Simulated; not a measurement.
C2H8BFSi (`BC(F)C[SiH3]`). The species carries charge 0 and has multiplicity 1. The structure was optimised at the PBE0-D4/def2-TZVP level. It is one conformer, not always the lowest.

```xyz
13

B     0.928   -1.574   -1.043
C    -0.157   -1.084   -0.064
F     0.127   -1.286    1.288
C    -0.022    0.415   -0.403
Si   -0.578    1.509    1.036
H     2.047   -1.719   -0.653
H     0.659   -1.660   -2.203
H    -1.189   -1.402   -0.227
H     1.017    0.697   -0.639
H    -0.627    0.652   -1.281
H    -1.919    1.070    1.501
H    -0.675    2.905    0.530
H     0.390    1.476    2.156
```

(1) What is the dipole moment at ωB97M-V/def2-TZVPP? (An estimate is asked.)

(2) And with PBE, r2SCAN, B3LYP? (Estimate.)

(3) Give the Mulliken charges with ωB97M-V, PBE, B3LYP in def2-TZVPP. (Best estimate.)

Answers

(1) Computed: 1.77 D, with components (-0.57, 0.56, -1.58) D in this frame, pointing from negative to positive charge.

(2) Computed: PBE 1.69 D, r2SCAN 1.75 D, B3LYP 1.78 D.

(3) The calculation gave: 
```csv
atom,ωB97M-V,PBE,B3LYP
B1,-0.24,-0.13,-0.14
C2,0.15,0.15,0.18
F3,-0.24,-0.21,-0.26
C4,-0.36,-0.25,-0.29
Si5,0.18,0.21,0.28
H6,0.10,0.04,0.05
H7,0.09,0.03,0.04
H8,0.12,0.08,0.09
H9,0.13,0.11,0.10
H10,0.14,0.11,0.11
H11,-0.02,-0.05,-0.06
H12,-0.03,-0.06,-0.07
H13,-0.01,-0.04,-0.05
```

B3LYP here is the variant with VWN-RPA as its local correlation; programs differ in this.

Wall-clock times of runs on this molecule (13 atoms): PBE0-D4/def2-TZVPP single point, 6.5 s; B97M-V/def2-TZVPP single point, 19 s; wB97M-V/def2-TZVPP single point, 21 s; PBE0-D4/def2-TZVP relaxation, 96 s; PBE0-D4/def2-TZVP vibrational analysis, 5.4 min. They ran on 4 threads (processor not recorded). The program was a development build.
